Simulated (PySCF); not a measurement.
Species: C2H4F3Si (doublet state).
Numbering: `[F:1][C:2]([F:3])([F:4])[CH2:5][SiH2:6]` (hydrogens: H7, H8 on C5; H9, H10 on Si6)

Cartesian coordinates in Å at the GFN2-xTB level; atoms count from 1:
```xyz
10
C2H4F3Si angstrom
F     -0.9790    1.4908    0.1986
C     -1.0122    0.1542    0.3498
F     -0.7178   -0.0806    1.6416
F     -2.3027   -0.2015    0.1961
C     -0.0834   -0.5525   -0.5878
Si     1.7045    0.0479   -0.2605
H     -0.1964   -1.6226   -0.4175
H     -0.4117   -0.3338   -1.6032
H      1.8530    1.4533   -0.6033
H      2.1545   -0.3505    1.0637
```

The hyperfine couplings belong to this conformer and change with its torsions.

Computed, not measured: UKS B3LYP, pcH-1 on C F H Si, non-relativistic, mean-field spin-orbit, GIAO (PySCF). The structure is a single GFN2-xTB conformer in the gas phase; no vibrational or solvent corrections. Couplings are sensitive to structure, and on GFN2-xTB geometries they can be far from those on DFT ones, by a factor of two or more for some ions and for spin on atoms past the first row. The SCF solution wasn't tested for stability.

Principal values of hyperfine tensors in MHz (contact, dipolar and spin–orbit terms together), for some of the nuclei:

```
atom  isotope       A1       A2       A3  alike by the symmetry of this geometry
 Si6     29Si  -618.06  -341.24  -340.45                                    none
  C2      13C    32.96    33.65    40.69                                    none
  H9       1H    19.60    31.76    38.92                                     H10
  F1      19F    11.37    13.81    36.12                                      F3
  C5      13C    14.17    14.28    20.59                                    none
  H7       1H     0.70     2.14    10.81                                      H8
```

**Question.** Give the isotropic coupling of each nucleus in MHz and in mT (g = 2.0036), and the anisotropic part.

**Answer.** a_iso = (A1 + A2 + A3)/3, Ti = Ai − a_iso; 1 mT corresponds to 28.043 MHz. The tensors hold a spin–orbit part: the run splits a_iso into a_FC + a_SO, and T includes its anisotropic share.

```
atom  a_iso (MHz)     a_FC   a_SO  a_iso (mT)       T1     T2     T3
 Si6      -433.25  -434.36   1.11     -15.450  -184.81  92.01  92.80
  C2        35.77    35.78  -0.01       1.275    -2.80  -2.12   4.92
  H9        30.09    30.07   0.02       1.073   -10.49   1.67   8.82
  F1        20.44    20.42   0.01       0.729    -9.06  -6.62  15.69
  C5        16.35    16.33   0.02       0.583    -2.18  -2.07   4.24
  H7         4.55     4.54   0.00       0.162    -3.85  -2.41   6.26
```

**Question.** What spin density at the nucleus of C2 lies behind its contact coupling (g_N = 1.40482)?

**Answer.** a_FC = (2μ0/3) gₑ μB g_N μN ρ(0)/(2S·h) = 800.24 MHz × g_N × ρ(0)/(2S), with ρ in bohr⁻³. With a_FC = 35.78 MHz and 2S = 1, ρ(0) = 0.03182 bohr⁻³.

**Question.** F4 (19F, g_N = 5.25774) isn't in the table. Its spin density at the nucleus is 0.002873 bohr⁻³. What is its contact coupling?

**Answer.** By the same relation, a_FC = 12.09 MHz. The spin–orbit term adds +0.07 MHz. Its full tensor has the principal values -0.44, -0.04, 36.96 MHz.

**Question.** Name the largest traceless tensor T of the table and describe it.

**Answer.** Si6: -184.8, 92.0, 92.8 MHz (the dipolar term alone has -183.8, 91.6, 92.2), axial, in the ratio +1:+1:−2, the form that spin in one p orbital centred on that nucleus gives (the nuclear moment is negative).

**Question.** In a single crystal, with the field along each principal axis of the tensor of C2 in turn, what first-order splitting does this nucleus give (isotropic g, quadrupole terms neglected)?

**Answer.** 2 lines (I = 1/2), spaced by |A_i|/(g × 13.996): 1.18, 1.20, 1.45 mT along the axes of A1, A2 and A3.

Hardware: one thread, Arm Neoverse V2 (aarch64), shared host with 96 logical CPUs at a one-minute load of 58. Cost: 33 s (with the writing of density and orbital grids), 0.69 GiB resident at most.
